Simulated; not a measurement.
Species: Hs IV. Configuration: [Rn] 5f14 6d4 7s1 (the NIST ground configuration). Method: Dirac Kohn-Sham, PBE, spin-unpolarised, spherical densities, finite nucleus; open shells fill j = l - 1/2 first; Fermi nuclear charge, rms radius 5.97 fm (estimated from 0.836 A^(1/3) + 0.57 fm); computed with a radial shooting solver on a logarithmic mesh with Libxc functionals.

Unscreened Slater integrals over Kohn-Sham orbitals (hartree). Large and small components are both included. Empty in this configuration: 6d5/2.

\begin{tabular}{lr}
integral & value \\ \hline
F0(7s1/2,7s1/2) & 0.37550 \\
F0(7s1/2,6d3/2) & 0.42056 \\
G2(7s1/2,6d3/2) & 0.14149 \\
F0(7s1/2,6p3/2) & 0.44637 \\
G1(7s1/2,6p3/2) & 0.068851 \\
F0(7s1/2,5f7/2) & 0.47444 \\
G3(7s1/2,5f7/2) & 0.024479 \\
F0(7s1/2,6d5/2) & 0.41392 \\
G2(7s1/2,6d5/2) & 0.15619 \\
F0(6d3/2,6d3/2) & 0.51121 \\
F2(6d3/2,6d3/2) & 0.27482 \\
F0(6d3/2,6p3/2) & 0.57167 \\
F2(6d3/2,6p3/2) & 0.29333 \\
G1(6d3/2,6p3/2) & 0.35146 \\
G3(6d3/2,6p3/2) & 0.22065 \\
F0(6d3/2,5f7/2) & 0.63197 \\
F2(6d3/2,5f7/2) & 0.19992 \\
G3(6d3/2,5f7/2) & 0.069640 \\
G5(6d3/2,5f7/2) & 0.054913 \\
F0(6d3/2,6d5/2) & 0.49694 \\
F2(6d3/2,6d5/2) & 0.26651 \\
G2(6d3/2,6d5/2) & 0.26538 \\
G4(6d3/2,6d5/2) & 0.17843 \\
F0(6p3/2,6p3/2) & 0.66793 \\
F2(6p3/2,6p3/2) & 0.36676 \\
F0(6p3/2,5f7/2) & 0.78503 \\
F2(6p3/2,5f7/2) & 0.31303 \\
G2(6p3/2,5f7/2) & 0.15441 \\
G4(6p3/2,5f7/2) & 0.12186 \\
F0(6p3/2,6d5/2) & 0.55054 \\
F2(6p3/2,6d5/2) & 0.27460 \\
G1(6p3/2,6d5/2) & 0.31478 \\
G3(6p3/2,6d5/2) & 0.19809 \\
F0(5f7/2,5f7/2) & 1.1131 \\
F2(5f7/2,5f7/2) & 0.56349 \\
F4(5f7/2,5f7/2) & 0.37362 \\
F6(5f7/2,5f7/2) & 0.27676 \\
F0(5f7/2,6d5/2) & 0.60224 \\
F2(5f7/2,6d5/2) & 0.17968 \\
F4(5f7/2,6d5/2) & 0.089732 \\
G1(5f7/2,6d5/2) & 0.066671 \\
G3(5f7/2,6d5/2) & 0.058051 \\
G5(5f7/2,6d5/2) & 0.046232 \\
F0(6d5/2,6d5/2) & 0.48408 \\
F2(6d5/2,6d5/2) & 0.26044 \\
F4(6d5/2,6d5/2) & 0.17498 \\
\end{tabular}

The run behind this took 0.24 s of wall time on one thread (processor not recorded).
